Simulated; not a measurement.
Start from `CC(S)BO` and change one atom or group to get `CCC(C)S`.

PBE0-D4/def2-TZVP geometries, multiplicity 1. Each molecule was computed in one conformer, which needn't be the lowest.

```
                               property  `CC(S)BO`
HOMO–LUMO gap (ωB97M-V/def2-TZVPP) / eV      10.71
    LUMO energy (B3LYP/def2-TZVPP) / eV      -0.46
      LUMO energy (PBE/def2-TZVPP) / eV      -1.19
     LUMO energy (PBE0/def2-TZVPP) / eV      -0.22
    HOMO energy (B3LYP/def2-TZVPP) / eV      -6.65
  HOMO energy (ωB97M-V/def2-TZVPP) / eV      -9.09
```

**Question.** What does the change do to each property? (Estimate.)

**Answer.** The calculation gave: 
```
                               property  `CCC(C)S`  shift
HOMO–LUMO gap (ωB97M-V/def2-TZVPP) / eV      11.26   0.55
    LUMO energy (B3LYP/def2-TZVPP) / eV       0.32   0.78
      LUMO energy (PBE/def2-TZVPP) / eV      -0.32   0.87
     LUMO energy (PBE0/def2-TZVPP) / eV       0.61   0.83
    HOMO energy (B3LYP/def2-TZVPP) / eV      -6.49   0.16
  HOMO energy (ωB97M-V/def2-TZVPP) / eV      -8.98   0.11
```

With PBE0 the HOMO rises by 0.15 eV and the LUMO rises by 0.83 eV, so the gap widens by about 0.68 eV. PBE moves the HOMO by 0.16 eV and ωB97M-V by 0.11 eV.

B3LYP here is the variant with VWN-RPA as its local correlation; programs differ in this.

Positive LUMOs are unbound, so they and the gaps depend on the basis.

Wall-clock times of runs on species here (12 to 15 atoms): PBE0-D4/def2-TZVPP single point (2 runs), 3.2 to 3.7 s each; B97M-V/def2-TZVPP single point, 9.5 s; wB97M-V/def2-TZVPP single point (2 runs), 13 s each; PBE0-D4/def2-TZVP relaxation (2 runs), 29 to 35 s each; PBE0-D4/def2-TZVP vibrational analysis, 4.3 min. They ran on 4 threads of Arm Neoverse V1 or Intel Xeon. The hosts were shared, so the times are rough. The program was a development build.
